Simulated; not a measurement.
All-electron atom: the osmium ion Os20+ in [Kr] 4d10 4f10. Calculated with a radial shooting solver on a logarithmic mesh with Libxc functionals: Dirac Kohn-Sham, SOGGA, spin-unpolarised, spherical densities, finite nucleus; open shells fill j = l - 1/2 first; Fermi nuclear charge, rms radius 5.4126 fm.

Unscreened Slater integrals over Kohn-Sham orbitals (eV). Large and small components are both included. Empty in this configuration: 5s1/2.

integral,value
"F0(4f7/2,4f7/2)",51.295
"F2(4f7/2,4f7/2)",26.270
"F4(4f7/2,4f7/2)",16.915
"F6(4f7/2,4f7/2)",12.301
"F0(4f7/2,4f5/2)",51.532
"F2(4f7/2,4f5/2)",26.367
"F4(4f7/2,4f5/2)",16.972
"G2(4f7/2,4f5/2)",26.235
"G4(4f7/2,4f5/2)",16.891
"G6(4f7/2,4f5/2)",12.284
"F0(4f7/2,4d5/2)",51.231
"F2(4f7/2,4d5/2)",25.605
"F4(4f7/2,4d5/2)",16.625
"G1(4f7/2,4d5/2)",28.749
"G3(4f7/2,4d5/2)",18.893
"G5(4f7/2,4d5/2)",13.604
"F0(4f7/2,4d3/2)",51.757
"F2(4f7/2,4d3/2)",25.904
"G3(4f7/2,4d3/2)",19.163
"G5(4f7/2,4d3/2)",13.778
"F0(4f7/2,5s1/2)",34.272
"G3(4f7/2,5s1/2)",4.4554
"F0(4f5/2,4f5/2)",51.772
"F2(4f5/2,4f5/2)",26.469
"F4(4f5/2,4f5/2)",17.034
"F0(4f5/2,4d5/2)",51.459
"F2(4f5/2,4d5/2)",25.657
"F4(4f5/2,4d5/2)",16.640
"G1(4f5/2,4d5/2)",28.656
"G3(4f5/2,4d5/2)",18.840
"G5(4f5/2,4d5/2)",13.568
"F0(4f5/2,4d3/2)",51.993
"F2(4f5/2,4d3/2)",25.966
"G1(4f5/2,4d3/2)",29.346
"G3(4f5/2,4d3/2)",19.226
"F0(4f5/2,5s1/2)",34.336
"G3(4f5/2,5s1/2)",4.3858
"F0(4d5/2,4d5/2)",51.763
"F2(4d5/2,4d5/2)",26.446
"F4(4d5/2,4d5/2)",17.829
"F0(4d5/2,4d3/2)",52.281
"F2(4d5/2,4d3/2)",26.664
"G2(4d5/2,4d3/2)",26.561
"G4(4d5/2,4d3/2)",17.909
"F0(4d5/2,5s1/2)",34.433
"G2(4d5/2,5s1/2)",4.0766
"F0(4d3/2,4d3/2)",52.820
"F2(4d3/2,4d3/2)",26.916
"F0(4d3/2,5s1/2)",34.569
"G2(4d3/2,5s1/2)",3.9168
"F0(5s1/2,5s1/2)",28.790

The calculation behind this needed 0.15 s of wall time on one thread (processor not recorded).
